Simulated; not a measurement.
Species: U+. Configuration: [Hg] 5f4 6p5 7s2 (not the ground configuration). Calculated with a radial shooting solver on a logarithmic mesh with Libxc functionals: scalar-relativistic Kohn-Sham, B86b exchange with PBE correlation, spin-unpolarised, spherical densities, point nucleus.

Local quantities along the radius. ELF = 1/(1 + alpha^2) is the electron localisation function; alpha = (tau - tau_W)/tau_unif compares the Pauli kinetic energy density with that of the uniform gas; r v_xc is r times the local exchange-correlation potential (hartree bohr); -r V(r) is the screened charge that the Kohn-Sham potential presents (atomic units). tau is taken from the large components.

r (bohr)     ELF    alpha   r v_xc  -r V(r)
0.0005463  1.000  0.01666  -0.1389    91.72
0.0007584  1.000  0.01851  -0.1547    91.57
0.001044   1.000  0.02112  -0.1752    91.38
0.00145    0.999  0.02516  -0.2039    91.10
0.002013   0.999  0.03162  -0.2417    90.73
0.002772   0.998  0.04232  -0.2872    90.23
0.003848   0.996  0.06254  -0.3412    89.53
0.005341   0.989   0.1042  -0.3986    88.60
0.007356   0.963   0.1972  -0.4513    87.39
0.01021    0.840   0.4367  -0.4937    85.77
0.01418    0.513   0.9741  -0.5217    83.65
0.01952    0.334    1.411  -0.5518    81.00
0.0271     0.513   0.9749  -0.6766    77.62
0.03762    0.734   0.6016  -0.8354    73.42
0.0518     0.646   0.7398  -0.9011    68.40
0.07191    0.356    1.345  -0.8994    62.29
0.09983    0.561   0.8840   -1.105    55.37
0.1375     0.687   0.6751   -1.246    47.87
0.1908     0.320    1.456   -1.133    39.65
0.2649     0.594   0.8266   -1.404    31.49
0.3648     0.674   0.6953   -1.485    24.02
0.5065     0.312    1.484   -1.218    17.53
0.7031     0.610   0.8000   -1.350    12.39
0.9682     0.510   0.9803   -1.272    8.353
1.344      0.407    1.208   -1.153    5.467
1.866      0.470    1.061   -1.072    3.659
2.57       0.206    1.962  -0.8622    2.550
3.567      0.307    1.503  -0.7782    2.002
4.952      0.729   0.6104  -0.6013    1.641
6.819      0.692   0.6671  -0.4003    1.403
9.466      0.100    2.998  -0.1906    1.191

On this mesh the ELF has minima near r = 0.020, 0.072, 0.19, 0.51, 1.1, 3.0 bohr, which separate the shells, and maxima near 0.044 (0.74), 0.12 (0.69), 0.31 (0.71), 0.83 (0.63), 1.6 (0.48), 5.8 (0.77).

Self-consistent cycle (total energy in hartree, residual of the potential): 1: -27972.94895, 1e+01; 2: -27979.77250, 7e+00; 3: -27980.20004, 1e+00; 4: -27979.84877, 2e-01; 5: -27979.85887, 3e-01; 6: -27979.86978, 5e-02; 7: -27979.87143, 4e-03; 8: -27979.87145, 1e-03; 9: -27979.87146, 6e-05; 10: -27979.87146, 2e-05; 11: -27979.87146, 5e-06; 12: -27979.87146, 2e-06; 13: -27979.87146, 5e-08; 14: -27979.87146, 2e-08; 15: -27979.87146, 1e-08.

Run time: the calculation behind this took 0.29 s of wall time on one thread (processor not recorded).
